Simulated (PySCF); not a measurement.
J couplings in C$_{4}$H$_{5}$Br

Bonds (- single, = double, # triple, : aromatic): C1=C2 1.323 Å, C2-C3 1.466 Å, C3-C4 1.519 Å, C4-Br5 1.918 Å, C4-C2 1.455 Å. C1 carries H6, H7; C3 carries H8, H9; C4 carries H10. Stereochemistry as in C=C1C[C@H]1Br. H9 is cis to Br5 on the ring; H7 is cis to C3; H8 is trans to Br5 on the ring; H6 is trans to C3.

Indirect spin–spin couplings were computed at B3LYP/pcJ-1 (pcSseg-1 on Br) (without the spin–dipole term) (PySCF 2.14) on a PBE0-D3(BJ)/def2-SVP structure, for the isolated molecule, without vibrational or relativistic corrections. Couplings are averaged over pairs made equivalent by symmetry, fast rotation or ring inversion, so a value needn't be that of the named pair in this geometry, while other rotamers aren't included; one pair stands for each set, and the list holds a selection of those of at least 0.8 Hz over up to four bonds.

Isotopes: $^{13}$C, $^{1}$H.

| pair | bonds | J (Hz) |
| --- | --- | --- |
| C1, C2 | 1 | ? |
| C1, H6 | 1 | ? |
| C1, H7 | 1 | 173.6 |
| C2, C3 | 1 | ? |
| C2, C4 | 1 | 27.2 |
| C3, C4 | 1 | 10.7 |
| C3, H8 | 1 | ? |
| C3, H9 | 1 | 174.5 |
| C4, H10 | 1 | 200.0 |
| C1, C3 | 2 | ? |
| C2, H6 | 2 | -1.9 |
| C2, H8 | 2 | ? |
| C2, H9 | 2 | -5.7 |
| C2, H10 | 2 | ? |
| C4, H9 | 2 | -4.1 |
| H8, H9 | 2 | -12.7 |
| C1, H9 | 3 | 4.1 |
| C3, H6 | 3 | 10.1 |
| C3, H7 | 3 | 4.9 |
| C4, H6 | 3 | 7.1 |
| H9, H10 | 3 | 4.6 |
| H6, H8 | 4 | -3.5 |
| H6, H9 | 4 | -3.9 |
| H6, H10 | 4 | ? |
| H7, H8 | 4 | -2.7 |
| H7, H9 | 4 | -3.1 |

Estimate the withheld couplings, with signs.

Results:


- $^{1}J$(C1,C2) = 105.4 Hz (bond length 1.323 Å)
- $^{1}J$(C1,H6) = 173.9 Hz (bond length 1.093 Å, sp2 carbon)
- $^{1}J$(C2,C3) = 26.5 Hz (bond length 1.466 Å)
- $^{1}J$(C3,H8) = 170.5 Hz (bond length 1.096 Å, sp3 carbon)
- $^{2}J$(C1,C3) = -2.1 Hz (angle at C2 150°)
- $^{2}J$(C2,H8) = -5.6 Hz (angle at C3 120°)
- $^{2}J$(C2,H10) = -2.9 Hz (angle at C4 120°)
- $^{4}J$(H6,H10) = -1.5 Hz

Relativistic effects of the heavier atoms present are left out.

Cost: the PySCF run behind this (10 atoms in its input) took 51 s of wall time on one thread (processor not recorded).
